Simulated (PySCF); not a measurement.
Excitation energy of At+ by level of theory

At+ [Xe] 4f14 5d10 6s2 6p4 (3P) → At+ [Xe] 4f14 5d10 6s2 6p3 6d1 (5D), as a difference of total energies. Computed with PySCF 2.14 in aug-cc-pwCVTZ-DK3, with the spin-free X2C one-electron Hamiltonian (Gaussian nucleus). Correlated levels: valence: [Xe] 4f14 5d10 frozen; valence and next inner shell: [Kr] 4d10 4f14 frozen. The calculations carry no spin-orbit coupling.

```json
{"method": "UHF", "excitation energy (eV)": "9.226"}
{"method": "LDA", "excitation energy (eV)": "9.930"}
{"method": "PBE", "excitation energy (eV)": "9.593"}
{"method": "PBE0", "excitation energy (eV)": "9.691"}
{"method": "r2SCAN", "excitation energy (eV)": "9.753"}
{"method": "MP2 (valence)", "excitation energy (eV)": "9.654"}
{"method": "SCS-MP2 (valence)", "excitation energy (eV)": "9.824"}
{"method": "MP2 (valence and next inner shell)", "excitation energy (eV)": "9.903"}
{"method": "SCS-MP2 (valence and next inner shell)", "excitation energy (eV)": "9.987"}
```

How much does correlation contribute at MP2 (valence and next inner shell)?

9.903 − (9.226) = 0.677 eV, measured against UHF.

Spin-orbit coupling is strong in these open shells (close to jj coupling). The scalar numbers leave it out and a first-order estimate fails, so it can dominate the gap to the real levels.

The promoted electron is Rydberg-like, and one or two diffuse shells describe it only roughly, which tends to raise the upper state.
